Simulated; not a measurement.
Reactions of CH$_{6}$BBrSi (`C[SiH2]BBr`).

Calculated with an electronic-structure code (gas phase, PBE0-D4/def2-TZVP geometries, no zero-point term in ΔE). CCSD(T)/CBS is the MP2 limit (def2-TZVPP, def2-QZVPP) plus CCSD(T) − MP2 in def2-TZVPP, frozen cores. This one scheme is used for every species. Double bonds are as drawn, so ΔE can hold a change between cis and trans. DFT in def2-TZVPP. B3LYP here is the variant with VWN-RPA as its local correlation; programs differ in this. For Br, Ge outer-core shells are correlated without core-valence functions, which leaves a few kJ/mol of doubt a bond. Scalar relativity is left out up to krypton. Each species was taken in one conformer, which may not be the lowest. Close contacts that the SMILES don't draw, and that count in the energies: Cl···B 2.22 Å in `B[SiH2]CCl`.

```tsv
reaction	B3LYP-D4 (kcal/mol)	CCSD/CBS(def2) (kcal/mol)	PBE0-D4 (kcal/mol)	PBE-D4 (kcal/mol)	CCSD(T)/CBS(def2) (kcal/mol)
`C[SiH2]BBr` + `C#N` → `C[SiH2]C#N` + `BBr`	-14.8	-14.9	-13.1	-12.1	-14.4
`C[SiH2]BBr` + `F/C=C(\F)Cl` → `C[SiH2]BCl` + `F/C=C(\F)Br`	-2.2	-1.3	-1.5	-1.8	-1.3
`C[SiH2]BBr` + `FCS[SiH2]Cl` → `C[SiH2]SCF` + `Cl[SiH2]BBr`	-0.2	-0.3	-0.1	0.1	-0.2
`C[SiH2]BBr` + `B[SiH2]CCl` → `B[SiH2]B[SiH2]C` + `ClCBr`	34.7	36.2	36.9	36.0	37.3
`C[SiH2]BBr` + `FBr` → `FBBr` + `C[SiH2]Br`	-116.3	-121.4	-117.6	-112.2	-120.1
`C[SiH2]BBr` + H–F → `C[SiH2]F` + `BBr`	-37.0	-36.9	-33.0	-31.6	-35.8
`C[SiH2]BBr` + `B[SiH2]Cl` → `BBBr` + `C[SiH2][SiH2]Cl`	-8.9	-7.2	-8.9	-9.3	-7.3
`C[SiH2]BBr` + HCl → `C[SiH2]BCl` + HBr	-1.9	-0.6	-1.4	-1.6	-0.5
`C[SiH2]BBr` + `N[B](N)[AlH2]` → `NBBr` + `C[SiH2][B](N)[AlH2]`	-12.2	-11.5	-12.5	-12.6	-11.9
`C[SiH2]BBr` + `[OH][GeH2][SiH3]` → `C[SiH2]B[SiH3]` + `[OH][GeH2][Br]`	5.7	6.4	6.0	6.9	7.0
```

Largest T1 diagnostic: 0.015, for `B[SiH2]B[SiH2]C`.

Wall-clock times of runs on species here (2 to 15 atoms): PBE-D4/def2-TZVPP single point (29 runs), 0.2 to 6.5 s each; B3LYP-D4/def2-TZVPP single point (29 runs), 0.25 to 14 s each; MP2/def2-QZVPP single point (21 runs), 4.7 to 40 s each; PBE0-D4/def2-TZVP vibrational analysis (22 runs), 1.2 s to 7.8 min each. They ran on 2 to 4 threads of various AMD EPYC, Arm Neoverse and Intel Xeon processors (where recorded). Some hosts were shared, so the times are rough. The program was a development build.
